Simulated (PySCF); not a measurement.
C2H9AlFN, neutral, multiplicity 1. Atoms are numbered in the order given.

```xyz
14

Al     1.0297     0.6817     0.2804
H      2.0997    -0.1357     1.1367
H      1.3456     1.1865    -1.1992
F      0.0191     1.7036     1.1866
C      0.1469    -1.8364    -0.9712
N     -0.3663    -0.7863    -0.0726
C     -1.6379    -0.1923    -0.5335
H     -0.5900    -2.6434    -1.1174
H      0.3832    -1.3862    -1.9458
H      1.0706    -2.2562    -0.5485
H     -0.5203    -1.1989     0.8517
H     -2.4227    -0.9570    -0.6555
H     -1.4634     0.3017    -1.5004
H     -1.9512     0.5701     0.1909
```
Charge 0, spin multiplicity 1.

The structure is a stationary point at B3LYP-D3(BJ)/def2-SVP. The structure was generated by enumeration; whether it is a known compound was not checked.

All values below come from HF/pcSseg-1 in PySCF.

GIAO shieldings, no solvent; atoms listed in one row are averaged. δ = σ(ref) − σ: ¹H against TMS (σ = 31.99 ppm); ¹⁹F against CFCl3 (σ = 238.5 ppm); ¹³C against TMS (σ = 192.6 ppm); ¹⁵N against NH3 (σ = 267.3 ppm), references at their B3LYP-D3(BJ)/def2-TZVP geometries, non-relativistic.

```tsv
nucleus	atoms	count	δ (ppm)
¹H	H2	1	3.82
¹H	H3	1	3.69
¹H	H12, H13, H14	3	2.98
¹H	H8, H9, H10	3	2.77
¹H	H11	1	1.58
¹⁹F	F4	1	-169.7
¹³C	C7	1	36.8
¹³C	C5	1	34.5
¹⁵N	N6	1	30.9
```
